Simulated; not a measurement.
Ra3+, 85 electrons, occupied as [Hg] 6p5. Method: scalar-relativistic Kohn-Sham, Slater X-alpha with alpha = 0.652, spin-unpolarised, spherical densities, finite nucleus; Fermi nuclear charge, rms radius 5.7211 fm; computed with a radial shooting solver on a logarithmic mesh with Libxc functionals.

Radial electron density D(r) = 4 pi r^2 rho(r):

```
   r/bohr * D(r) (the largest magnitude, 169, reaches the edge; | marks zero)
 0.001029 |     *
 0.001383 |        *
 0.001859 |            *
   0.0025 |                 *
 0.003361 |                       *
 0.004519 |                              *
 0.006075 |                                    *
 0.008168 |                                       *
  0.01098 |                                       *
  0.01476 |                                    *
  0.01985 |                                   *
  0.02669 |                                         *
  0.03588 |                                                   *
  0.04824 |                                                      *
  0.06486 |                                              *
   0.0872 |                                           *
   0.1172 |                                                   *
   0.1576 |                                             *
   0.2119 |                               *
   0.2849 |                                   *
   0.3831 |                               *
    0.515 |               *
   0.6925 |          *
    0.931 |       *
    1.252 |   *
    1.683 | *
    2.263 |*
    3.042 *
     4.09 *
    5.499 *
```

D(r) has 4 maxima, at r = 0.00936, 0.0453, 0.125, 0.314 bohr, and minima at 0.0185, 0.0799, 0.224 bohr, inside which lie 1.85, 10.90, 30.10 electrons.

Timing: the run behind this took 0.21 s of wall time on one thread (processor not recorded).
